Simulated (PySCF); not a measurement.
## Spin–spin coupling constants

Geometry:
```
atom   x (Å)   y (Å)   z (Å)
  O1   3.067  -0.621   0.514
  C2   2.332   0.113  -0.090
  C3   0.881   0.024  -0.024
  C4  -0.329  -0.023   0.014
  C5  -1.798  -0.093   0.064
  F6  -2.224  -1.278  -0.361
  F7  -2.236   0.088   1.306
  F8  -2.345   0.844  -0.708
  H9   2.710   0.929  -0.750
```

Indirect spin–spin couplings were computed at B3LYP/pcJ-1 (PySCF) on a PBE0-D3(BJ)/def2-SVP structure, for the isolated molecule, without vibrational or relativistic corrections. Couplings are averaged over pairs made equivalent by symmetry, fast rotation or ring inversion, so a value needn't be that of the named pair in this geometry, while other rotamers aren't included; one pair stands for each set, and the list holds those of at least 1.5 Hz over up to four bonds. One-bond C–F couplings come out tens of Hz too large with common functionals.

Isotopes: ¹³C, ¹⁹F, ¹H, ¹⁷O. Couplings to quadrupolar nuclei such as 17O and 33S are rarely resolved in practice.

```
  pair  bonds  J (Hz)
O1, C2      1    30.2
C2, C3      1       ?
C2, H9      1   205.7
C3, C4      1   212.0
C4, C5      1       ?
C5, F6      1  -329.2
O1, C3      2       ?
O1, H9      2       ?
C2, C4      2       ?
C3, C5      2       ?
C3, H9      2    40.5
C4, F6      2    59.0
F6, F7      2    83.1
O1, C4      3    -5.8
C2, C5      3     2.2
C3, F6      3     5.3
C4, H9      3     7.7
C2, F6      4    -1.8
```

Problem. Estimate the withheld couplings, with signs.

Solution. 
- ¹J(C2,C3) = 92.3 Hz (bond length 1.455 Å)
- ¹J(C4,C5) = 139.7 Hz (bond length 1.472 Å)
- ²J(O1,C3) = -2.0 Hz (angle at C2 123°)
- ²J(O1,H9) = -5.0 Hz (angle at C2 122°)
- ²J(C2,C4) = 12.5 Hz (angle at C3 178°)
- ²J(C3,C5) = 19.6 Hz (angle at C4 180°)

Time and hardware: the B3LYP/pcJ-1 indirect spin-spin coupling run behind this (9 atoms in its input) took 1.7 min on one thread of Arm Neoverse N1, with a peak memory of 0.91 GiB. The host was shared with other jobs.
